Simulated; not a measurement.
The numbers below are computed, except where a source is named.
Cf, configuration [Rn] 5f10 7s2.

Level of theory: scalar-relativistic Kohn-Sham, LDA (Slater exchange, Perdew-Wang correlation), spin-unpolarised, spherical densities, point nucleus (a radial shooting solver on a logarithmic mesh with Libxc functionals).

Energy parts (eV):
part                       energy
total                  -896063.84
kinetic                1088039.42
electron-nucleus      -2300586.28
Hartree                 330482.60
exchange-correlation    -13999.57

Orbitals (lengths in bohr, moments of r in powers of bohr):
| orbital | occ. | eigenvalue (eV) | <r^2> |
|---|---|---|---|
| 1s | 2 | -135737.1 | 0.0002172 |
| 2s | 2 | -26013.38 | 0.003219 |
| 2p | 6 | -21061.56 | 0.002993 |
| 3s | 2 | -6697.436 | 0.02066 |
| 3p | 6 | -5344.805 | 0.02280 |
| 3d | 10 | -4292.201 | 0.01909 |
| 4s | 2 | -1766.480 | 0.09408 |
| 4p | 6 | -1326.332 | 0.1121 |
| 4d | 10 | -925.9316 | 0.1213 |
| 4f | 14 | -515.5304 | 0.1159 |
| 5s | 2 | -402.7145 | 0.3869 |
| 5p | 6 | -262.1765 | 0.4991 |
| 5d | 10 | -126.4613 | 0.6790 |
| 6s | 2 | -56.5724 | 1.891 |
| 6p | 6 | -24.3474 | 3.122 |
| 5f | 10 | -4.2258 | 1.845 |
| 7s | 2 | -4.1756 | 17.18 |
| 6d | 0 | -0.9405 | 18.55 |
| 7p | 0 | -0.9291 | 44.39 |

The highest occupied level is 7s at -4.176 eV. The density falls to 0.001 e/bohr^3 at r = 5.05 bohr.

Time and hardware: the run behind this took 0.28 s of wall time on one thread (processor not recorded).
